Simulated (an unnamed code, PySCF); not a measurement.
Caution: the restricted solution is unstable towards spin-unrestricted or complex orbitals, so a lower solution exists and this singlet may not be the ground state. This singlet is an excited state, 0.35 eV above the relaxed triplet at the level frozen-core CCSD(T)/cc-pVTZ // PBE0-D3(BJ)/def2-TZVP (unnamed code).

These are PBE-D3(BJ)/def2-TZVP // PBE0-D3(BJ)/def2-TZVP (PySCF) values and carry that method's errors.

```python
import json, numpy as np
from pyscf import gto, dft
from fastk import lowrank_exchange
atoms = """
Si    -0.550166     0.017647     0.035816
C      1.190831    -0.722282     0.210479
Cl     2.403941     0.302766    -0.317342
H     -1.277326    -0.964693    -0.811548
H     -1.099811    -0.022667     1.417166
H     -0.667468     1.389230    -0.534571
"""
def scf(charge, spin, dm0=None):
    mol = gto.M(atom=atoms, basis='def2-tzvp', ecp={}, charge=charge, spin=spin, verbose=4, max_memory=1890)
    mf = dft.KS(mol, xc='pbe').density_fit(auxbasis="def2-universal-jkfit")
    mf.disp = 'd3bj'
    mf.grids.level = 3
    mf.conv_tol = 1e-8
    mf.max_cycle = 60
    mf.kernel(dm0)
    if not mf.converged:
        mf = mf.newton().run(mf.mo_coeff, mf.mo_occ).undo_soscf()
    return mf
mf = scf(0, 0)
lowrank_exchange(mf)  # same exchange matrices as the stock routine, built faster for response steps
e, occ = np.ravel(mf.mo_energy), np.ravel(mf.mo_occ)
ev = 27.211386245988
occupied, empty = np.sort(e[occ > 0]) * ev, np.sort(e[occ == 0]) * ev
print("highest occupied levels (eV):", np.round(occupied[-6:], 3))
print("lowest empty levels (eV):", np.round(empty[:6], 3))
res = dict(converged=bool(mf.converged), energy=mf.e_tot, dispersion=float(mf.get_dispersion()) if mf.do_disp() else 0.0, nlc=bool(mf.do_nlc()), nao=mf.mol.nao, cycles=mf.cycles,
           occupied=occupied[-8:].tolist(), empty=empty[:8].tolist(), dipole=mf.dip_moment().tolist(), s2=float(mf.spin_square()[0]),
           mulliken=mf.mulliken_pop(verbose=3)[1].tolist(), meta_lowdin=mf.mulliken_meta(verbose=3)[1].tolist())
mf.grids = dft.gen_grid.Grids(mf.mol).set(level=1).build()  # coarser grid for the response steps
res["stable_to_uks"] = bool(mf.stability(internal=False, external=True, return_status=True)[3])
json.dump(res, open("result.json", "w"))
```

Output (fastk is a local helper that only speeds up exchange builds; the second block of atomic charges is the meta-Löwdin one):

```
nuclear repulsion = 124.173178560957
number of shells = 49
number of NR pGTOs = 196
number of NR cGTOs = 123
basis = def2-tzvp
ecp = {}

******** <class 'pyscf.df.df_jk.DFRKS'> ********
method = DFRKS
initial guess = minao
damping factor = 0
level_shift factor = 0
DIIS = <class 'pyscf.scf.diis.CDIIS'>
diis_start_cycle = 1
diis_space = 8
diis_damp = 0
SCF conv_tol = 1e-08
SCF conv_tol_grad = None
SCF max_cycles = 60
direct_scf = False
XC library pyscf.dft.libxc version 7.1.2
    S. Lehtola, C. Steigemann, M. J. T. Oliveira, and M. A. L. Marques,  SoftwareX 7, 1–5 (2018)
XC functionals = pbe
    J. P. Perdew, K. Burke, and M. Ernzerhof,  Phys. Rev. Lett. 77, 3865 (1996)
    J. P. Perdew, K. Burke, and M. Ernzerhof,  Phys. Rev. Lett. 78, 1396 (1997)
    J. P. Perdew, K. Burke, and M. Ernzerhof,  Phys. Rev. Lett. 77, 3865 (1996)
    J. P. Perdew, K. Burke, and M. Ernzerhof,  Phys. Rev. Lett. 78, 1396 (1997)
radial grids:
    Treutler-Ahlrichs [JCP 102, 346 (1995); DOI:10.1063/1.469408] (M4) radial grids

becke partition: Becke, JCP 88, 2547 (1988); DOI:10.1063/1.454033
grids dens level: 3
symmetrized grids: False
small_rho_cutoff = 0
Initial guess from minao.
tot grids = 81608
Calc dispersion correction with DFTD3.
Parameters: xc=pbe, version=d3bj, atm=False
init E= -789.177148060514
  HOMO = -0.22043896849345  LUMO = -0.177553785525767  gap/eV = 1.16697
cycle= 1 E= -789.098739014432  delta_E= 0.0784  |g|= 0.19  |ddm|= 1.96
  HOMO = -0.16532280443574  LUMO = -0.150924700704495  gap/eV = 0.39179
cycle= 2 E= -789.099333355361  delta_E= -0.000594  |g|= 0.161  |ddm|= 0.444
  HOMO = -0.189732621124561  LUMO = -0.171715195930157  gap/eV = 0.49028
cycle= 3 E= -789.099345274552  delta_E= -1.19e-05  |g|= 0.165  |ddm|= 0.287
  HOMO = -0.183893907076177  LUMO = -0.164122895968505  gap/eV = 0.53800
cycle= 4 E= -789.106908876412  delta_E= -0.00756  |g|= 0.0185  |ddm|= 0.123
  HOMO = -0.184580033429719  LUMO = -0.164754090707727  gap/eV = 0.53949
cycle= 5 E= -789.106993252068  delta_E= -8.44e-05  |g|= 0.00451  |ddm|= 0.0196
  HOMO = -0.184472766936269  LUMO = -0.164591351331389  gap/eV = 0.54100
cycle= 6 E= -789.106999885988  delta_E= -6.63e-06  |g|= 0.00101  |ddm|= 0.00636
  HOMO = -0.184369590855849  LUMO = -0.164500349839013  gap/eV = 0.54067
cycle= 7 E= -789.107000182444  delta_E= -2.96e-07  |g|= 0.000525  |ddm|= 0.00182
  HOMO = -0.1844289359113  LUMO = -0.164559510489496  gap/eV = 0.54067
cycle= 8 E= -789.107000280314  delta_E= -9.79e-08  |g|= 8.13e-05  |ddm|= 0.000696
  HOMO = -0.184418162477387  LUMO = -0.164549102880396  gap/eV = 0.54066
cycle= 9 E= -789.10700028226  delta_E= -1.95e-09  |g|= 1.54e-05  |ddm|= 0.000124
  HOMO = -0.184418717002968  LUMO = -0.16455007571683  gap/eV = 0.54065
Extra cycle  E= -789.107000282139  delta_E= 1.21e-10  |g|= 2.45e-05  |ddm|= 6.1e-05
converged SCF energy = -789.107000282139
highest occupied levels (eV): [-9.955 -9.91  -9.562 -8.809 -8.281 -5.018]
lowest empty levels (eV): [-4.478 -0.625 -0.204  0.38   0.879  1.438]
Calc dispersion correction with DFTD3.
Parameters: xc=pbe, version=d3bj, atm=False
Dipole moment(X, Y, Z, Debye): -0.42720,  1.31091, -0.51946
 ** Mulliken atomic charges  **
charge of    0Si =      0.13955
charge of    1C =     -0.18360
charge of    2Cl =      0.07582
charge of    3H =     -0.00257
charge of    4H =     -0.00255
charge of    5H =     -0.02666
 ** Mulliken atomic charges  **
charge of    0Si =      0.40111
charge of    1C =     -0.37172
charge of    2Cl =      0.16280
charge of    3H =     -0.05057
charge of    4H =     -0.05052
charge of    5H =     -0.09111
tot grids = 25328

WARN: QR decomposition removed 1 vectors.

rhf_real2complex: lowest eigs of H = [0.01987131 0.1398635  0.15922188]
<class 'pyscf.df.df_jk.DFRKS'> wavefunction is stable in the real -> complex stability analysis
rhf_external: lowest eigs of H = [-0.03190841  0.1143498   0.13737985]
<class 'pyscf.df.df_jk.DFRKS'> wavefunction has an RHF/RKS -> UHF/UKS instability
```

Cost: very roughly 15 core-seconds.
